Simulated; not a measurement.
Reaction (cleavage of the Si–Si bond): `F[SiH](F)[SiH3]` + acetic acid → `CC(=O)O[SiH3]` + `F[SiH2]F`

Isolated molecules relaxed with PBE0-D4/def2-TZVP; ΔE leaves out vibrations. CBS: MP2 limit from def2 TZ/QZ plus the TZ coupled-cluster correction, frozen cores. This one scheme is used for every species. One conformer a species, not always the lowest.

```
             level  ΔE (kJ/mol)
    MP2/def2-TZVPP       -103.3
SCS-MP2/def2-TZVPP       -105.5
```

Question: What does CCSD(T)/CBS give? (An estimate is asked.)

Answer: Computed: -93.0 kJ/mol. The listed levels differ from it by -10.3, -12.5 kJ/mol.

Largest T1 diagnostic among the species: 0.015.

In def2-TZVPP, CCSD(T) changes the Hartree–Fock value by +15.1 kJ/mol (the triples alone add +1.4 kJ/mol) and MP2 changes it by +5.8 kJ/mol. At CCSD(T), def2-SVP lies +5.0 kJ/mol from the extrapolated value and def2-TZVPP −1.0 kJ/mol.

CCSD(T)/CBS has its own doubt, a few kJ/mol and more with outer-core shells, so smaller differences from it don't rank the levels.

Wall times of runs on species here (5 to 11 atoms): PBE0-D4/def2-TZVPP single point (4 runs), 0.6 to 3.2 s each; PBE0-D4/def2-TZVP vibrational analysis (4 runs), 4.1 s to 2.3 min each. They ran on 2 to 4 threads of Arm Neoverse V2 (where recorded). Some hosts were shared with other jobs. The program was a development build.
